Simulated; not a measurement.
Values are calculated unless marked as measured or tabulated.
Task: Coulomb parameter of the 5f shell of the uranium ion U3+ in the model configuration [Rn] 5f2 7s1, as a second difference U = [E(n + 0.25) + E(n - 0.25) - 2 E(n)] / (0.25)^2 with all orbitals relaxed. "Bare": the charge of the atom changes with n. "Screened": the 7s shell takes up the change at fixed total charge, which measures U(5f,5f) + U(7s,7s) - 2 U(5f,7s). Code: a radial shooting solver on a logarithmic mesh with Libxc functionals. Model: scalar-relativistic Kohn-Sham, BLYP, spin-unpolarised, spherical densities, point nucleus. Estimate both.

Result: U(bare) = 13.993 eV, U(screened by 7s) = 3.900 eV, against the Slater integral F0(5f,5f) = 18.409 eV with frozen orbitals.

Time and hardware: 5 timed runs behind this took 0.2 to 0.22 s of wall time each (median 0.21 s), on one thread (processor not recorded).
